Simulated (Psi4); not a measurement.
Psi4 was given this input:
```
memory 2 GB

molecule {
1 4
O     0.00000000    0.00000000    0.00000000
}

set {
  basis def2-sv(p)
  reference uks
}

energy('pbe')
print_variables()
```

Task: Predict the total energy from PBE/def2-SV(P) in Psi4.

Result: -74.4041 Eh

Task: Estimate the number of basis functions that PBE/def2-SV(P) returns for this input.

Result: 14

These values belong to the state on which the SCF converged, which isn't shown to be the lowest.
